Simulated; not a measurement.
Reactions of `O[SiH2][SiH2]P`.

Isolated molecules relaxed with PBE0-D4/def2-TZVP; ΔE leaves out vibrations. CCSD(T)/CBS adds triple-zeta CCSD(T) − MP2 to the extrapolated MP2 energy (def2 sets, frozen cores). This one scheme is used for every species. Double bonds are as drawn, so ΔE can hold a change between cis and trans. For Se outer-core shells are correlated without core-valence functions, which leaves a few kJ/mol of doubt a bond. Scalar relativity is left out up to krypton. Each species was taken in one conformer, which may not be the lowest.

(1) Order these by ΔE at CCSD(T)/CBS, lowest first. (An estimate is asked.)
A. `O[SiH2][SiH2]P` + `F/C=N/[SiH2]F` → `O[SiH2][SiH2][SiH2]F` + `F/C=N/P`
B. `O[SiH2][SiH2]P` + `[NH2][ZnH]` → `O[SiH2][NH][ZnH]` + `[SiH3]P`
C. `O[SiH2][SiH2]P` + `O=C=[N][AlH][Cl]` → `P[SiH2][AlH][Cl]` + `O=C=N[SiH2]O`
D. `O[SiH2][SiH2]P` + `C#CBN=C` → `C=N[SiH2][SiH2]O` + `C#CBP`
E. `O[SiH2][SiH2]P` + `SC=[Se]` → `PSC=[Se]` + `O[SiH2][SiH3]`
F. `O[SiH2][SiH2]P` + `OCS` → `O[SiH2]OCS` + `[SiH3]P`
G. `O[SiH2][SiH2]P` + `N[SiH3]` → `[SiH3]NP` + `O[SiH2][SiH3]`

Largest T1 diagnostic: 0.017, for `C#CBP`.

## Answers

(1) F (-127.2 kJ/mol), B (-94.0 kJ/mol), E (+19.5 kJ/mol), C (+28.0 kJ/mol), G (+42.6 kJ/mol), D (+68.0 kJ/mol), A (+120.8 kJ/mol).

Wall-clock times of runs on species here (5 to 12 atoms): PBE0-D4/def2-TZVP relaxation (20 runs), 4 s to 1.9 min each; PBE0-D4/def2-TZVP vibrational analysis (16 runs), 15 s to 3.9 min each. They ran on 2 to 4 threads of various AMD EPYC, Arm Neoverse and Intel Xeon processors (where recorded). Some hosts were shared, and the program was a development build.
